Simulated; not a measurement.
Someone meant to run BLYP/def2-SVP on IZn (SMILES [Zn+][I]), charge +1, singlet, at a GFN2-xTB geometry (such geometries of metal compounds can be far from the true shape) (core potentials on I).

Input for the program:
Input:
```yaml
crystal:
  periodic: [false, false, false]
  atoms:
    - {symbol: Zn, position_ang: [-0.00000000, -0.00000000, -1.52043851]}
    - {symbol: I, position_ang: [0.00000000, 0.00000000, 0.86062557]}
basis:
  gaussian:
    orbitals: def2-SVP
hamiltonian:
  xc: blyp
total_charge: 1
magnetization: {spin_polarized: true, initial_magnetization: 1}
```

The log (banner, timings and long lists left out):

```
Error: a molecule whose nuclei and cores have a total charge of 55 cannot have a net charge of 1 together with 1 unpaired electrons
```

Why isn't this the intended calculation, and what should change?

initial_magnetization was given the multiplicity, not the unpaired electrons. The program stops before any SCF cycle: `Error: a molecule whose nuclei and cores have a total charge of 55 cannot have a net charge of 1 together with 1 unpaired electrons`. Mend: 0.
```diff
 total_charge: 1
-magnetization: {spin_polarized: true, initial_magnetization: 1}
```
The mended run converges to -2076.58099 Eh.
